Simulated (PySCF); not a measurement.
**Field gradients at the hydrogen positions**

Compound: Cu(CNMe)(SiH3), C₂H₆CuNSi (singlet state).
Structure used (PBE0-D3(BJ)/def2-SVP), in Å, numbered top down from 1:
```xyz
11
C2H6CuNSi angstrom
Cu     0.0386   -0.0190   -1.1531
C      0.0396   -0.0199    0.7308
N      0.0238   -0.0145    1.8958
C      0.0019   -0.0065    3.3022
H      0.2754    0.9915    3.6737
H      0.7170   -0.7456    3.6908
H     -1.0063   -0.2589    3.6608
Si     0.0093   -0.0070   -3.4633
H      1.3178    0.3660   -4.1184
H     -0.9776    0.9552   -4.0805
H     -0.3415   -1.3267   -4.1079
```

Level: PBE0/pcSseg-1 (pcSseg-2 on Cu) (PySCF, non-relativistic); Q(2H) = 0.00286 b; rigid geometry, the same for H and D, with no vibrational averaging.

Question: What are Vzz, η and χzz (234.96 MHz × Q × Vzz) at all hydrogens?

Answer: 
| atom | bonded to | bond length (Å) | Vzz (au) | η | χzz (kHz) |
| --- | --- | --- | --- | --- | --- |
| H5 | C4 | 1.099 | 0.2819 | 0.08 | 189 |
| H6 | C4 | 1.099 | 0.2820 | 0.08 | 189 |
| H7 | C4 | 1.099 | 0.2818 | 0.08 | 189 |
| H9 | Si8 | 1.510 | 0.1390 | 0.04 | 93 |
| H10 | Si8 | 1.510 | 0.1389 | 0.04 | 93 |
| H11 | Si8 | 1.510 | 0.1390 | 0.04 | 93 |

Question: Average by the element that carries the hydrogen.

Answer: on C: 189 kHz over 3 positions, mean bond length 1.099 Å; on Si: 93 kHz over 3 positions, mean bond length 1.510 Å.

Question: Give the 2H NMR doublet splittings at H10 for a magnetic field along the z, y and x axes of the gradient: 3χ/2, 3χ(1 + η)/4, 3χ(1 − η)/4.

Answer: With |χ| = 93.4 kHz and η = 0.045: 140, 73 and 67 kHz, to first order and without motion.

Geometry: PBE0-D3(BJ)/def2-SVP; no solvent, vibrations or thermal averaging. These gradients aren't converged with respect to the basis.

Run time: the PBE0/pcSseg-1 Cu:pcSseg-2 NMR shielding run behind this (11 atoms in its input) took 17 s of wall time on one thread of AMD EPYC 9R45, with a peak memory of 1.1 GiB. The host was shared, so the time is rough.
